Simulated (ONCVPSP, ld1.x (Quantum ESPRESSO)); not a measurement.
## Hardness and transferability of assorted potentials

Generated with ld1.x 7.5 (TM, RRKJ, ultrasoft, PAW), atompaw 4.2 or ONCVPSP 4.0.1. The cutoff is in Ry: for ld1.x and atompaw files where the sum of valence levels is converged to 10 mRy in a Bessel basis, for ONCV files where the hardest occupied wave has 1 mHa per electron of residual kinetic energy. The error is the largest all-electron minus pseudo excitation energy over each file’s own four to seven test configurations (ionisations up to +4, promotions, holes and added fractions of an electron), all of which were solved. The labels leave out finer settings (local radius, basis sizes, second energies), which also bear on the numbers. Spin-polarised tests are not counted. The rows are a selection from randomly drawn settings: files with unsolved tests, undetermined cutoffs or missed reference levels are left out.

A true bound ghost makes a file unfit for plane-wave use even where its test errors are small: the radial tests pick states by their node count and pass the ghost by.

| element | potential | cutoff (Ry) | largest error (meV) | bound ghosts |
| --- | --- | --- | --- | --- |
| C | ONCV, PBE, scalar-relativistic, rc 1.25/3.05 (sp), local s, core correction yes, reference 2s2 2p2, qcut 4.2/5.3, projectors 0/3 | 147 | +2144 | none |
| Rb | TM, PBE, scalar-relativistic, rc 2.95/4.05/3.95 (spd), local smoothed, core correction yes, reference 5s1 5p0 | 8 | -5.0 | s |
| Ho | ONCV, LDA (Perdew-Zunger), non-relativistic, rc 2.00/1.80/1.80 (spd), local d, core correction no, reference 5s2 5p6 5d1 6s2, qcut 6.9/6.3/5.1, projectors 2/1/0 | 31 | -18 | none |
| Hf | ONCV, PBE, non-relativistic, rc 1.95/1.95/2.65 (spd), local smoothed, core correction yes, reference 5s2 5p6 5d2 6s1 6p1, qcut 4.6/8.8/7.2, projectors 2/2/2 | 39 | +7.8 | none |
| Os | ONCV, LDA (Perdew-Wang 92), scalar-relativistic, rc 1.60/1.30/1.45 (spd), local smoothed, core correction yes, reference 5s2 5p6 5d6 6s1, qcut 6.3/7.4/7.7, projectors 2/2/2 | 153 | -19 | none |
| Fm | ONCV, PBEsol, scalar-relativistic, rc 2.25/1.85/2.30/1.60 (spdf), local smoothed, core correction yes, reference 5f12 6s2 6p6 7s2, qcut 4.5/5.2/4.4/8.6, projectors 2/2/1/1 | 220 | +19 | none |

(1) Fill in the row for S: ONCV, PBE, scalar-relativistic, rc 1.40/1.45/1.40 (spd), local d, core correction yes, reference 3s2 3p4, qcut 5/6.7/7, projectors 3/3/0.

(2) Fill in the row for Ag: ONCV, PBEsol, scalar-relativistic, rc 1.65/1.15/1.45 (spd), local smoothed, core correction no, reference 4s2 4p6 4d9 5s2, qcut 6.1/6.5/13.1, projectors 2/2/2.

(3) Fill in the row for Sn: TM semilocal, LDA (PZ), scalar-relativistic, rc 2.00/1.90 (sp), local s, core correction yes, reference 5s2 5p1.5.

Results:

(1) cutoff 24 Ry, largest error +57 meV, bound ghosts: p.

(2) cutoff 90 Ry, largest error -8.2 meV, bound ghosts: none.

(3) cutoff 25 Ry, largest error -47 meV, bound ghosts: none.

Cost: 9 timed runs behind this took 2.3 to 12 s of wall time each (median 5.5 s), on one thread (processor not recorded).
